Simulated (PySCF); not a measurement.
PySCF 2.14 output of an unrestricted BP86 calculation on a single atom or ion in aug-cc-pwCVTZ-DK3 with one added diffuse shell each of s, d, f type (12s10p9d6f1g, 138 functions), with the spin-free X2C one-electron Hamiltonian (Gaussian nucleus):

```
SCF conv_tol = 1e-09
number electrons alpha = 43  beta = 42
    A. D. Becke.,  Phys. Rev. A 38, 3098 (1988)
    J. P. Perdew.,  Phys. Rev. B 33, 8822 (1986)
cycle= 1 E= -22873.3803457162  delta_E= -0.0277  |g|= 0.202  |ddm|= 1.75
cycle= 2 E= -22873.3819801698  delta_E= -0.00163  |g|= 0.111  |ddm|= 0.418
cycle= 3 E= -22873.3827100595  delta_E= -0.00073  |g|= 0.00569  |ddm|= 0.142
cycle= 4 E= -22873.3827123095  delta_E= -2.25e-06  |g|= 0.00197  |ddm|= 0.00717
cycle= 5 E= -22873.3827132215  delta_E= -9.12e-07  |g|= 0.000296  |ddm|= 0.00352
cycle= 6 E= -22873.382713263  delta_E= -4.16e-08  |g|= 2.83e-05  |ddm|= 0.00103
cycle= 7 E= -22873.3827132634  delta_E= -4.15e-10  |g|= 2.35e-07  |ddm|= 9.68e-05
converged SCF energy = -22873.3827132634  <S^2> = 0.75198186  2S+1 = 2.0019809
```

The run itself started from symmetry-adapted Hartree-Fock orbitals and held the occupation by maximum overlap, on a logarithmic radial grid, so the iterations belong to that start.

Question: Which element, charge and spin multiplicity is this?

Answer: At (astatine, neutral), multiplicity 2; the state was [Xe] 4f14 5d10 6s1 6p6, 2S determinant (an excited configuration).

Spin-orbit coupling, which splits the p, d and f shells strongly at this Z, is absent.
